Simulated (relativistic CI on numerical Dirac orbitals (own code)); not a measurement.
# Calculated levels, Rg³⁸⁺

These numbers are calculated, not measured: Dirac-Coulomb-Breit CI, orbitals from a KLI potential per configuration, QED by a radiative potential, unscaled Slater integrals (own radial code, finite nucleus).

CI space (outside the closed core [Kr] 4d10 4f14): 5s²5p⁶5d⁵, 5s²5p⁶5d⁴5f, 5s²5p⁵5d⁶, 5s²5p⁶5d⁴5g, 5s²5p⁶5d⁴6s, 5s²5p⁵5d⁵5f, 5s5p⁶5d⁶, 5s²5p⁶5d³5f6s, 5s²5p⁶5d⁴6p, 5s²5p⁵5d⁵5g, 5s5p⁶5d⁵5f, 5s²5p⁶5d³6s6p, 5s²5p⁶5d⁴6d, 5s²5p⁶5d⁴7s, 5s²5p⁶5d³6s², 5s²5p⁶5d²5f6s², 5s²5p⁶5d²5g6s², 5s²5p⁵5d³5f6s², 5p⁶5d⁷, 5p⁵5d⁸, 5p⁵5d⁷5f. Double excitations out of closed p, d and f shells are left out; levels of such configurations are missing from the list, as are those of other unlisted configurations, and high levels can miss mixing partners. These lack a partner that the ground configuration has and come out too high: 5s²5p⁵5d⁵5g.

The lowest level is 5s²5p⁶5d⁵ ²D5/2, with 27 % of that term; Hund's rules for 5s²5p⁶5d⁵ give ⁶S with J = 5/2, of which the calculation keeps J, while another term leads.

```csv
No.,Configuration,Term,J,E (eV),%,Next component (%),Lifetime (s)
1,5s²5p⁶5d⁵,²D,5/2,0.000,27,23 ⁴P,
2,5s²5p⁶5d⁵,⁶S,5/2,32.229,31,22 ⁴P,1.87e-06
3,5s²5p⁶5d⁵,⁴G,7/2,36.083,30,25 ²F,4.08e-06
4,5s²5p⁶5d⁵,²H,11/2,36.771,46,29 ⁴G,
5,5s²5p⁶5d⁵,⁴D,3/2,36.817,39,26 ⁴P,1.97e-06
6,5s²5p⁶5d⁵,²G,9/2,38.470,36,23 ⁴G,1.22e-03
7,5s²5p⁶5d⁵,²D,5/2,39.901,38,22 ⁴D,9.24e-05
8,5s²5p⁶5d⁵,²F,7/2,41.151,40,37 ²G,1.07e-04
9,5s²5p⁶5d⁵,²S,1/2,41.364,35,34 ⁴P,3.08e-04
10,5s²5p⁶5d⁵,²D,3/2,47.944,65,18 ⁴F,2.11e-05
11,5s²5p⁶5d⁵,⁶S,5/2,68.054,38,25 ²D,9.70e-07
12,5s²5p⁶5d⁵,⁴D,7/2,71.048,52,42 ⁴G,1.67e-06
13,5s²5p⁶5d⁵,⁴G,11/2,71.383,51,48 ²I,2.50e-06
14,5s²5p⁶5d⁵,⁴G,9/2,71.993,64,34 ²G,2.49e-06
15,5s²5p⁶5d⁵,²I,13/2,73.363,99,1 5s²5p⁵5d⁵5f ²I,1.25e-05
16,5s²5p⁶5d⁵,⁴D,1/2,73.468,78,19 ²S,1.33e-06
17,5s²5p⁶5d⁵,²F,5/2,74.477,42,32 ⁴D,1.79e-06
18,5s²5p⁶5d⁵,⁴P,3/2,74.643,53,35 ⁴F,1.01e-06
19,5s²5p⁶5d⁵,²H,9/2,76.769,51,48 ⁴F,1.57e-06
20,5s²5p⁶5d⁵,²G,7/2,77.185,60,36 ²F,5.02e-06
21,5s²5p⁶5d⁵,²D,3/2,77.824,81,17 ⁴D,3.75e-06
22,5s²5p⁶5d⁵,⁴F,5/2,78.053,66,26 ²D,1.46e-06
23,5s²5p⁶5d⁵,⁴P,1/2,80.323,50,43 ²P,2.07e-06
24,5s²5p⁶5d⁵,²G,7/2,80.544,48,31 ²F,2.93e-06
25,5s²5p⁶5d⁵,²G,9/2,83.156,80,11 ²H,5.51e-06
26,5s²5p⁶5d⁵,²P,3/2,87.842,74,23 ²D,5.17e-06
27,5s²5p⁶5d⁵,²D,5/2,89.746,82,9 ²F,3.13e-06
28,5s²5p⁶5d⁵,⁴P,5/2,108.133,33,25 ²F,6.50e-07
29,5s²5p⁶5d⁵,²F,7/2,111.330,28,26 ⁴F,9.40e-07
30,5s²5p⁶5d⁵,²H,11/2,112.060,53,26 ²I,1.22e-06
31,5s²5p⁶5d⁵,⁴D,3/2,112.336,32,27 ²D,7.62e-07
32,5s²5p⁶5d⁵,²G,9/2,114.085,48,20 ⁴F,1.32e-06
33,5s²5p⁶5d⁵,²D,5/2,115.759,55,23 ²F,1.21e-06
34,5s²5p⁶5d⁵,²G,7/2,116.701,48,37 ²F,1.31e-06
35,5s²5p⁶5d⁵,²P,1/2,118.665,40,39 ²S,1.29e-06
36,5s²5p⁶5d⁵,²D,3/2,124.944,73,15 ²P,1.03e-06
37,5s²5p⁶5d⁵,²D,5/2,151.173,35,23 ²F,5.70e-07
38,5p⁵5d⁶(3F),⁴G°,11/2,198.473,43,30 ⁶F°,8.11e-11
39,5p⁵5d⁶(3F),²D°,5/2,200.812,21,15 ⁴P°,9.25e-11
40,5p⁵5d⁶(3P),⁴D°,7/2,200.881,33,21 ²F°,3.03e-11
41,5d⁴(3P)5f,⁴G°,5/2,201.315,17,14 ²F°,1.21e-10
42,5p⁵5d⁶(3F),⁴F°,9/2,202.620,39,24 ²G°,7.25e-11
43,5p⁵5d⁶(1D),²P°,1/2,205.881,41,21 ⁴D°,7.66e-11
44,5p⁵5d⁶(3P),⁴D°,7/2,209.953,32,24 ²F°,2.12e-11
45,5p⁵5d⁶(1S),²P°,3/2,212.847,33,19 ⁴P°,1.11e-11
46,5p⁵5d⁶(3P),²P°,3/2,213.936,23,17 ²D°,3.68e-12
47,5p⁵5d⁶(3F),²D°,5/2,214.122,17,14 ²F°,2.28e-12
48,5d⁴(3P)5f,⁴G°,7/2,219.027,17,17 ⁴F°,2.69e-12
49,5p⁵5d⁶(5D),⁶F°,9/2,232.889,41,19 ⁴F°,6.43e-11
50,5p⁵5d⁶(5D),⁶F°,11/2,233.160,44,20 ²H°,7.28e-11
51,5d⁴(5D)5f,⁶H°,5/2,234.014,20,16 ⁴G°,4.81e-11
52,5p⁵5d⁶(5D),⁶D°,7/2,234.518,17,17 ⁴F°,3.24e-11
53,5p⁵5d⁶(3G),⁴H°,13/2,234.847,66,20 ⁴I°,6.74e-11
54,5d⁴(3P)5f,⁴F°,3/2,235.150,16,12 5s²5p⁵5d⁶ ²D°,6.87e-11
55,5p⁵5d⁶(3P),⁴P°,5/2,235.194,20,17 ⁴F°,4.50e-11
56,5d⁴(5D)5f,⁶H°,7/2,235.569,24,21 ⁴G°,1.56e-10
57,5d⁴(3P)5f,⁴F°,3/2,236.097,20,13 5s²5p⁵5d⁶ ²D°,5.81e-11
58,5p⁵5d⁶(5D),⁶D°,9/2,236.123,19,18 ⁴F°,2.89e-11
59,5d⁴(1G)5f,²I°,11/2,236.509,24,22 ⁴K°,4.66e-10
60,5p⁵5d⁶(3G),²F°,7/2,237.029,32,19 ⁴F°,5.77e-11
61,5d⁴(3F)5f,⁴I°,9/2,237.316,20,18 ²H°,2.09e-10
62,5s²5p⁵5d⁶,²F°,5/2,238.749,11,11 ⁴F°,1.51e-11
63,5p⁵5d⁶(3H),⁴I°,15/2,238.767,66,31 ²K°,1.41e-10
64,5s²5p⁵5d⁶,²D°,3/2,238.852,22,20 ²P°,3.54e-11
65,5p⁵5d⁶(3D),⁴P°,1/2,238.991,36,22 ⁴D°,4.67e-11
66,5d⁴(1D)5f,²G°,7/2,239.272,19,14 ⁴H°,1.27e-10
67,5s²5p⁶5d⁴5f,²G°,9/2,239.287,21,19 ²H°,1.15e-10
68,5d⁴(1D)5f,²F°,5/2,239.519,23,17 ⁴F°,9.66e-11
69,5p⁵5d⁶(3G),⁴G°,11/2,239.519,34,24 ⁴H°,2.71e-11
70,5p⁵5d⁶(3G),⁴H°,13/2,239.927,41,37 ²I°,5.55e-11
```

Energies count from the lowest computed level; ° marks odd parity; lifetimes are radiative, by E1, M1, E2, M2, E3 decay to levels of this space only; some are left blank where a channel outside the calculation adds to the decay or the decay crosses a small, uncertain gap. Percentages are summed over parent terms; the parents shown are those of the largest component, closed shells are left out there.

The mean weight of the leading LS term, summed over parents, in these 70 levels is 41 %, and that of the leading jj configuration (from the same eigenvectors) 91 %, so jj coupling describes them better and the LS labels are nominal.

At this charge energies of transitions that change n are usually good to better than 1 %, and those within a shell (Δn = 0) to a few per cent. Terms inside the open d or f shell come out 10 to 20 % too wide with unscaled integrals.

LS names give the leading component of a level, which can be under half, so a name can repeat, a term be missing and a line seem to break the LS rules.

Run time: the calculation behind this needed 21 s of wall time on one thread of Intel Xeon Platinum 8375C (Ice Lake). The host was shared with other jobs.
